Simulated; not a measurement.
Results at the PBE0-D4/def2-TZVP geometry: HOMO–LUMO gap (B3LYP/def2-TZVPP) 5.29 eV; HOMO–LUMO gap (PBE/def2-TZVPP) 3.71 eV; zero-point energy (PBE0-D4/def2-TZVP) 213.9 kJ/mol.

Each molecule was computed in one conformer, which needn't be the lowest.

Problem. Which molecule gave them?
A. `CC[O][InH2]`
B. `[NH2][InH][NH2]`
C. `[Cl][In]([Cl])[SeH]`
D. `[OH][In]([OH])[OH]`

Solution. A. The others give `[Cl][In]([Cl])[SeH]`: 4.88, 3.43, 27.0; `[OH][In]([OH])[OH]`: 6.14, 4.16, 103.1; `[NH2][InH][NH2]`: 5.72, 4.20, 146.2.

B3LYP here is the variant with VWN-RPA as its local correlation; programs differ in this.

Wall-clock times of runs on species here: PBE0-D4/def2-TZVP vibrational analysis (4 runs), 51 s to 5.3 min each. They ran on 2 to 4 threads of Arm Neoverse V1 (where recorded). Some shared hosts; development build.
